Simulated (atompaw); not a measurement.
# PBE PAW (atompaw) dataset for Bk, scalar-relativistic all-electron reference.

The input file (atompaw 4.2.0.5):

```
Bk 97
GGA-PBE scalarrelativistic loggrid 2001 logderivrange -6 5 276
7 7 6 5 0 0
7 0 1.5
7 1 0
6 2 0
5 3 9
0 0 0
c
c
c
c
c
v
v
c
c
c
c
v
v
c
c
c
v
c
v
3
3.00 2.90 2.75 2.30
n
n
y
0.05
n
y
0.45
n
custom polynom gramschmidtortho besselshape
bessel
1.60
3.00
2.00
3.00
3.00
3.00
1.75
1.75
PWSCFOUT
UPFDX 0.0125d0 UPFXMIN -7.d0 UPFZMESH 97.d0
END
```

Command:

```bash
atompaw < Bk.input > Bk.log
```

Resulting log (summary file):

```
Completed calculations for Bk (AE)

 Exchange-correlation type: GGA, Perdew-Burke-Ernzerhof

 Radial integration grid is logarithmic
 r0 =   7.1773326E-05 h =   6.9620126E-03   n =      2001 rmax =   8.0000000E+01

 Scalar relativistic calculation

 AEatom converged in  38 iterations
   nz     =  97.00
   delta  =       1.924614080629E-15

 All Electron Orbital energies:
  n  l      occupancy      energy
  1  0      2.0000000E+00 -9.7294021E+03
  2  0      2.0000000E+00 -1.8570479E+03
  3  0      2.0000000E+00 -4.7685759E+02
  4  0      2.0000000E+00 -1.2533008E+02
  5  0      2.0000000E+00 -2.8576032E+01
  6  0      2.0000000E+00 -4.2329989E+00
  7  0      1.5000000E+00 -4.7771980E-01
  2  1      6.0000000E+00 -1.5098102E+03
  3  1      6.0000000E+00 -3.8177013E+02
  4  1      6.0000000E+00 -9.4374494E+01
  5  1      6.0000000E+00 -1.8774680E+01
  6  1      6.0000000E+00 -1.9751002E+00
  7  1      0.0000000E+00 -2.1253730E-01
  3  2      1.0000000E+01 -3.0653660E+02
  4  2      1.0000000E+01 -6.5743243E+01
  5  2      1.0000000E+01 -9.1494860E+00
  6  2      0.0000000E+00 -2.6284039E-01
  4  3      1.4000000E+01 -3.6240806E+01
  5  3      9.0000000E+00 -4.9174628E-01

 Total energy
   Total                    :   -64154.70646600792679

 ---
 Completed calculations for Bk (SC)

 Exchange-correlation type: GGA, Perdew-Burke-Ernzerhof

 Radial integration grid is logarithmic
 r0 =   7.1773326E-05 h =   6.9620126E-03   n =      2001 rmax =   8.0000000E+01

 Scalar relativistic calculation

 SCatom converged in   4 iterations
   nz     =  97.00
   delta  =       3.243002853932E-15

 Valence Electron Orbital energies:
  n  l      occupancy      energy
   6  0      2.0000000E+00 -4.2329989E+00
   7  0      1.5000000E+00 -4.7771980E-01
   6  1      6.0000000E+00 -1.9751002E+00
   7  1      0.0000000E+00 -2.1253729E-01
   6  2      0.0000000E+00 -2.6284039E-01
   5  3      9.0000000E+00 -4.9174627E-01

 Total energy
   Total                    :   -64154.70646597057930
   Valence                  :    -1226.32805679793364

 PAW parameters:
       lmax =            3
         rc =    3.0128780282955314
        irc =         1530
   rc_shape =    2.9098015142165630
    rc_vloc =    2.7521635756717497
    rc_core =    2.3125066920165942
   Vloc: truncated form - Vps(r)=A.sin(qr)/r for r<rc
   Projector type: polynomial pseudization + Gram-Schmidt ortho.
   Bessel compensation charge shape zeroed at   2.9098E+00

 Number of basis functions     8
 No.   n  nodes  l      Energy         Cp coeff         Occ
  1    6    5    0   -0.4232999E+01  0.1000000E+01  0.2000000E+01
  2    7    6    0   -0.4777198E+00  0.8847255E+00  0.1500000E+01
  3    6    4    1   -0.1975100E+01  0.1000000E+01  0.6000000E+01
  4    7    5    1   -0.2125373E+00 -0.1237009E+01  0.0000000E+00
  5    6    3    2   -0.2628404E+00  0.1000000E+01  0.0000000E+00
  6  999    4    2    0.5000000E-01 -0.1809543E-02  0.0000000E+00
  7    5    1    3   -0.4917463E+00  0.1000000E+01  0.9000000E+01
  8  999    2    3    0.4500000E+00  0.9555687E-01  0.0000000E+00

 Eigenvalues of overlap operator (in the basis of projectors):
    1        1.57793998E-01
    2        4.39242047E-01
    3        5.72600379E-01
    4        1.05645549E+00
    5        5.00546192E+00
    6        1.47156796E+01
    7        1.66383796E+01
    8        6.77732603E+02

 Orbital leakage outside PAW augmentation regions
   orb  is_core?  %out_of_sphere
   1 0    T           0.00
   2 0    T           0.00
   3 0    T          -0.00
   4 0    T          -0.00
   5 0    T           0.00
   6 0    F           0.20
   7 0    F          70.94
   2 1    T           0.00
   3 1    T          -0.00
   4 1    T           0.00
   5 1    T           0.00
   6 1    F           2.74
   7 1    F          93.80
   3 2    T           0.00
   4 2    T           0.00
   5 2    T           0.00
   6 2    F          50.16
   4 3    T           0.00
   5 3    F           2.03

 Summary of PAW energies
   Total valence energy     :  -1226.32805792760405
   Smooth energy            :     72.67555058542197
   One center               :  -1299.00360851302594
   Smooth kinetic           :     58.33606500645611
   Vloc energy              :     25.87289483504253
   Smooth exch-corr         :    -17.07226378088167
   One-center xc            :  -1023.18791834679564
```

The run took about 16 s on one core of a shared server CPU.
